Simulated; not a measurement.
Born–Oppenheimer molecular dynamics of CH3ClN2OSi (9 atoms, charge 0, multiplicity 1). It starts from a relaxed structure.

Level of theory: UKS BLYP-D4/STO-3G.

* ensemble: NVE (velocity Verlet)
* time step: 4 fs
* steps asked: 40
* starting velocities drawn for: 200 K
* seed: 129755

First frame:

```xyz
9
Properties=species:S:1:pos:R:3
N 1.131 -1.829 0.959
C 0.550 -0.786 0.396
N 0.388 -0.388 -0.976
Si -0.300 0.874 0.033
O -1.897 1.385 -0.354
Cl 0.743 2.731 0.099
H 1.012 -1.733 2.031
H 0.893 -0.791 -1.815
H -2.432 0.492 -0.390
```

(1) What does the run give?

(2) What happens to the structure?

(3) How do temperature and energy run in time?

Results:

(1) The run went to its last step.

| Quantity | Value |
| --- | --- |
| steps done | 40 |
| time covered | 160 fs |
| mean temperature over the second half | 481779 K |
| spread of the potential energy over the second half | 372.1 meV per atom |
| mean potential energy of the second half above the start | 3615.7 meV per atom |

The conserved energy changed by up to 52000 meV per atom, so the integration failed: the time step of 4 fs is too long for the fastest motions that this run met, and the later frames carry no physical meaning.

(2) Parted: N1–C2 1.32 → 11.30 Å, N1–H7 1.08 → 341.65 Å, C2–N3 1.44 → 15.98 Å, C2–Si4 1.90 → 12.12 Å, N3–Si4 1.76 → 5.48 Å, N3–H8 1.06 → 58.41 Å. It ends as C + Cl + H + H + H + N + N + O + Si. Pairs count as bonded within 1.25 times the sum of covalent radii (0.12 Å more for H–H). Another seed would give other details.

(3) 
```tsv
time (fs)	T (K)	potential energy less start (eV)	conserved less start (meV/atom)
0.0	200	0.000	0.00
8.0	1947	3.663	582.57
16.0	230067	18.852	25204.55
24.0	471594	17.471	49333.05
32.0	468050	21.036	49372.90
40.0	468408	22.215	49539.84
48.0	466863	26.025	49807.87
56.0	464667	27.924	49798.15
64.0	464430	28.137	49797.97
72.0	465977	26.759	49800.40
80.0	470087	22.138	49700.08
88.0	489637	27.949	52311.44
96.0	486078	30.436	52230.02
104.0	484744	31.652	52230.91
112.0	483213	33.057	52233.18
120.0	482147	34.025	52233.58
128.0	481538	34.571	52232.92
136.0	481084	34.979	52232.70
144.0	480742	35.020	52231.79
152.0	480523	35.217	52231.68
160.0	480343	35.384	52232.11
```

Time of the run: 6 min on 1 thread of Intel(R) Xeon(R) 6975P-C (Granite Rapids) (shared host), peak memory 0.14 GiB.
